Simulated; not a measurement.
Frontier orbitals of `Cl[SiH2]C[SiH2]Cl`.

Total charge 0; spin multiplicity 1. The structure was optimised at the PBE0-D4/def2-TZVP level. It is one conformer, not always the lowest. Basis def2-TZVPP.

```
functional  HOMO (eV)  LUMO (eV)
       PBE      -7.39      -1.48
```

(1) Give HOMO and LUMO (eV) with LDA (SPW92), revPBE, BLYP, r2SCAN, B97M-V, PBE0, B3LYP, r2SCANh, r2SCAN0, HSE06 (plane-wave form), BHLYP, CAM-B3LYP, LC-ωPBE, ωB97X-V, ωB97M-V, HF. (Best estimate.)

## Answers

(1) The calculation gave: 
```tsv
functional	HOMO	LUMO
LDA (SPW92)	-7.51	-1.78
revPBE	-7.34	-1.35
BLYP	-7.23	-1.30
r2SCAN	-7.72	-1.15
B97M-V	-7.86	-1.24
PBE0	-8.71	-0.61
B3LYP	-8.45	-0.79
r2SCANh	-8.20	-0.86
r2SCAN0	-8.92	-0.42
HSE06 (plane-wave form)	-8.31	-0.99
BHLYP	-9.90	0.34
CAM-B3LYP	-10.03	0.44
LC-ωPBE	-11.43	1.59
ωB97X-V	-11.06	1.46
ωB97M-V	-10.89	1.20
HF	-11.80	2.71
```

B3LYP here is the variant with VWN-RPA as its local correlation; programs differ in this. LC-ωPBE has ω = 0.4 bohr⁻¹. Positive LUMOs are unbound and depend on the basis.

Wall-clock times of runs on this molecule (11 atoms): LC-wPBE/def2-TZVPP single point, 10 s on 2 threads; PBE0-D4/def2-TZVP vibrational analysis, 90 s on one NVIDIA H100 GPU, with 2 threads. The processor wasn't recorded. Some GPUs were shared, so the times are rough. The program was a development build.
